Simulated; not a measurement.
Reactions of CH$_{7}$AlClNSi (`[NH2][AlH][CH2][SiH2]Cl`).

Computed with an electronic-structure code on PBE0-D4/def2-TZVP structures; ΔE is electronic, products minus reactants. CCSD(T)/CBS adds triple-zeta CCSD(T) − MP2 to the extrapolated MP2 energy (def2 sets, frozen cores). This one scheme is used for every species. No spin–orbit coupling; open shells (•) take unrestricted orbitals. Each species was taken in one conformer, which may not be the lowest.

Order these by ΔE at CCSD(T)/CBS, lowest first. (An estimate is asked.)
A. `[NH2][AlH][CH2][SiH2]Cl` → `[NH2][AlH]`• + `[CH2][SiH2]Cl`•
B. `[NH2][AlH][CH2][SiH2]Cl` + CH₃NH₂ → `CNC[SiH2]Cl` + `[NH2][AlH2]`
C. `[NH2][AlH][CH2][SiH2]Cl` + `C[SiH3]` → `[NH2][AlH][CH2][SiH3]` + `C[SiH2]Cl`

C (+0.06 eV), B (+1.10 eV), A (+3.89 eV).

Largest T1 diagnostic: 0.015, for `[NH2][AlH]`•.

Wall times of runs on species here: PBE0-D4/def2-TZVP vibrational analysis (7 runs), 16 s to 2.4 min each. They ran on 2 to 4 threads of Arm Neoverse V2 or virtual AMD Turin (where recorded). Some shared hosts; development build.
